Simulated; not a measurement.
One start relaxed at several levels (unnamed code in def2-TZVP with def2 ECPs; correlated levels with the program's default frozen cores; r2SCANh unrestricted, CAM-B3LYP unrestricted, MP2 restricted, CCSD(T) restricted): stibine, multiplicity 1.

```xyz
4

Sb    -0.0171    -0.0177     0.7467
H     -0.8615    -1.0336    -0.2232
H     -0.4688     1.2920    -0.2331
H      1.3475    -0.2407    -0.2904
```
Charge 0, spin multiplicity 1.

MP2 started from a stationary point reached with r2SCANh/def2-TZVP with def2 ECPs; CCSD(T) started from a stationary point reached with r2SCANh/def2-TZVP with def2 ECPs. Bonds are judged by distance (1.2 times the sum of covalent radii, 1.32 for bridging hydrogen, 1.5 where pieces are held stiffly; atoms across a flat four-ring of two O, N, S or halogen bridges, and doubly bridged s-block atoms, are not joined).

```json
[
 {"level": "r2SCANh", "first stationary point": "minimum", "lowering from it (kcal/mol)": "0.0", "final structure": "same bonds", "point group": "C3v", "Sb–H bonds (Å)": "1.704", "lowest mode (cm⁻¹)": "812", "rough cost (core-s, shared machine)": "30"},
 {"level": "CAM-B3LYP", "first stationary point": "minimum", "lowering from it (kcal/mol)": "0.0", "final structure": "same bonds", "point group": "C3v", "Sb–H bonds (Å)": "1.702", "lowest mode (cm⁻¹)": "823", "rough cost (core-s, shared machine)": "40"},
 {"level": "MP2", "first stationary point": "minimum", "lowering from it (kcal/mol)": "0.0", "final structure": "same bonds", "point group": "C3v", "Sb–H bonds (Å)": "1.687", "lowest mode (cm⁻¹)": "824", "rough cost (core-s, shared machine)": "20 (from a pre-relaxed start)"},
 {"level": "CCSD(T)", "first stationary point": "minimum", "lowering from it (kcal/mol)": "0.0", "final structure": "same bonds", "point group": "C3v", "Sb–H bonds (Å)": "1.700", "lowest mode (cm⁻¹)": "812", "rough cost (core-s, shared machine)": "200 (from a pre-relaxed start)"}
]
```

No other multiplicity that converged ends lower. Spin–orbit coupling is left out, which matters for heavy atoms.
r2SCANh, CAM-B3LYP: At the end point <S²> = 0.00.
CCSD(T): Frozen orbitals beyond the core potentials: 4.
